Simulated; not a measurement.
`OCCBF` + `C[NH][GeH3]` → `C[N]([GeH3])BF` + ethanol  (ligand exchange at a B–C bond)

Computed with an electronic-structure code on PBE0-D4/def2-TZVP structures; ΔE is electronic, products minus reactants. CCSD(T)/CBS is the MP2 limit (def2-TZVPP, def2-QZVPP) plus CCSD(T) − MP2 in def2-TZVPP, frozen cores. Functionals use def2-TZVPP. For Ge outer-core shells are correlated without core-valence functions, which leaves a few kJ/mol of doubt a bond. Scalar relativity is left out up to krypton. One conformer a species, not always the lowest.

| species | r2SCAN-D4 energy (Eh) |
| --- | --- |
| `OCCBF` | -279.75777 |
| `C[NH][GeH3]` | -2174.03058 |
| `C[N]([GeH3])BF` | -2298.82600 |
| `CCO` | -155.01475 |

(1) Work out ΔE.

Largest T1 diagnostic among the species: 0.012.

## Answers

(1) ΔE = (-2298.82600) + (-155.01475) − (-279.75777) − (-2174.03058) = -0.05240 Eh = -137.6 kJ/mol. CCSD(T)/CBS gives -137.6 kJ/mol.

In def2-TZVPP, CCSD(T) changes the Hartree–Fock value by −4.6 kJ/mol (the triples alone add −1.2 kJ/mol) and MP2 changes it by −7.0 kJ/mol.

Wall times of runs on species here (9 to 12 atoms): PBE0-D4/def2-TZVPP single point (4 runs), 1.9 to 4 s each; PBE0-D4/def2-TZVP vibrational analysis (3 runs), 63 s to 2.8 min each. They ran on 2 to 4 threads of Intel Xeon Platinum 8259CL or Intel Xeon Platinum 8488C (where recorded). Some hosts were shared, and the program was a development build.
